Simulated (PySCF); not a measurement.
Al(F)2(OH)(AsH3) (AlAsF2H4O), SMILES [AsH3].[F][Al]([OH])[F] (of its parts, which are bonded in the computed structure), neutral, multiplicity 1.

Coordinates come from a ωB97X-D3(BJ)/def2-SVP optimisation. The geometry has at least one imaginary mode, so it is a saddle point at that level. The structure was generated by enumeration; whether it is a known compound was not checked. One conformer was computed; it need not be the lowest.

Calculation: ωB97X-D3(BJ)/def2-SVP in PySCF.

Frequencies are harmonic and unscaled.

```csv
mode,ν (cm⁻¹),IR (km/mol),Raman (Å⁴/amu),depolarisation,moving atoms (share of kinetic energy)
1,37i,68.3,1.4,0.75,"H 62 %, F 34 %"
2,64,2.8,0.0,–,"O 44 %, F 28 %, H 14 %"
3,77,26.6,0.4,0.74,"H 48 %, F 39 %"
4,103,31.8,0.6,0.75,H 91 %
5,176,14.8,0.8,0.32,"As 44 %, F 33 %, O 15 %"
6,245,25.7,0.5,0.74,"F 51 %, O 30 %, Al 12 %"
7,248,33.3,0.5,0.75,"F 55 %, O 26 %, Al 12 %"
8,335,183.9,1.6,0.05,"Al 68 %, H 15 %, F 11 %"
9,367,0.2,2.7,0.75,H 82 %
10,379,4.4,2.1,0.64,H 80 %
11,536,195.5,2.3,0.43,"H 70 %, O 22 %"
12,689,89.3,3.0,0.09,"F 60 %, O 26 %, H 8 %"
13,913,120.4,0.3,0.74,"Al 51 %, F 48 %"
14,928,70.6,10.3,0.70,"H 60 %, Al 20 %, O 10 %, F 8 %"
15,935,89.6,6.9,0.54,"H 39 %, Al 31 %, O 22 %"
16,1036,12.9,35.6,0.75,H 99 %
17,1036,13.1,35.2,0.75,H 99 %
18,2359,29.3,245.0,0.02,H 99 %
19,2373,29.8,141.4,0.62,H 99 %
20,2377,27.9,128.4,0.75,H 99 %
21,4004,93.0,161.3,0.29,H 94 %
```
